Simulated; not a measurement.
`FB[CH2][GeH3]` + `CNC` → `CN(C)BF` + `[CH3][GeH3]` at 500 K and 1 bar (ligand exchange at a B–C bond).

Gas-phase electronic energies from the program, PBE0-D4/def2-TZVP geometries. CBS: MP2 limit from def2 TZ/QZ plus the TZ coupled-cluster correction, frozen cores. For Ge outer-core shells are correlated without core-valence functions, which leaves a few kJ/mol of doubt a bond. Scalar relativity is left out up to krypton. Each species was taken in one conformer, which may not be the lowest.

```csv
species,CCSD(T)/CBS energy (Eh),H − E (kJ/mol),S (J/(mol·K))
`FB[CH2][GeH3]`,-2242.41476,215.8,397.8
`CNC`,-135.00321,273.8,313.8
`CN(C)BF`,-259.69840,302.9,377.4
`[CH3][GeH3]`,-2117.76728,187.1,312.2
```

H − E and S are ideal-gas, rigid-rotor, harmonic terms from PBE0-D4/def2-TZVP, for one conformer and one mirror image of each species. 1 Eh = 2625.50 kJ/mol, R = 8.31446 J/(mol·K).

Problem. By hand: ΔE, ΔH, ΔS and ΔG.

Solution. ΔE = (-259.69840) + (-2117.76728) − (-2242.41476) − (-135.00321) = -0.04771 Eh = -125.3 kJ/mol. Δ(H − E) = 302.9 + 187.1 − 215.8 − 273.8 = 0.4, so ΔH = -124.9 kJ/mol. ΔS = 377.4 + 312.2 − 397.8 − 313.8 = -22.0 J/(mol·K). ΔG = -124.9 − 500 × (-22.0)/1000 = -113.9 kJ/mol.

Problem. By hand: the equilibrium constant, and the temperature at which ΔG would vanish if ΔH and ΔS stayed fixed.

Solution. log₁₀ K = −ΔG/(RT ln 10) = 11.9. ΔG = 0 at ΔH/ΔS = 5677 K, far beyond where these terms or the molecules hold.

ΔH outweighs TΔS. A doubt of 5 kJ/mol in ΔE shifts log₁₀ K by 0.5 here. Other conformers and mirror images would add mixing entropy, several J/(mol·K) or more a flexible species. These are equilibria of isolated gas molecules and say nothing of rates. Largest T1 diagnostic: 0.012 (customary marks: 0.02 for closed shells, 0.045 for open ones).

Wall times of runs on species here (8 to 12 atoms): PBE0-D4/def2-TZVP relaxation (4 runs), 9.5 to 51 s each; PBE0-D4/def2-TZVP vibrational analysis (4 runs), 67 s to 2.4 min each. They ran on 2 to 4 threads of Intel Xeon 6975P-C or virtual AMD Turin (where recorded). Some hosts were shared, so the times are rough. The program was a development build.
